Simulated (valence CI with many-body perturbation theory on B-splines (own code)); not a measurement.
Which ion has this spectrum?

A relativistic CI+MBPT calculation for an atom or ion with 50 electrons gives these levels (eV):

```tsv
J	Parity	E	g
4	even	0.000	0.80
2	even	7.226	0.85
0	even	23.547	
5	even	37.017	0.95
4	even	41.008	0.94
1	even	42.992	0.28
6	even	43.768	0.96
7	even	44.543	0.97
3	even	44.941	0.93
8	even	45.065	0.98
2	even	45.482	0.79
3	even	46.520	1.07
2	even	48.469	1.26
5	even	51.164	1.03
```

The energies are calculated, and their last digits are not significant.

Task: Which is it?
A. Ds60+
B. Rg61+
C. Mt59+
D. Fl64+

Result: B. Rg61+, ground level (4f5/2^4) J=4.

Cost: the calculation behind this needed 1.9 min (wall time) on one thread of Intel Xeon at 2.3 GHz. The host was shared with other jobs, which can slow a run.
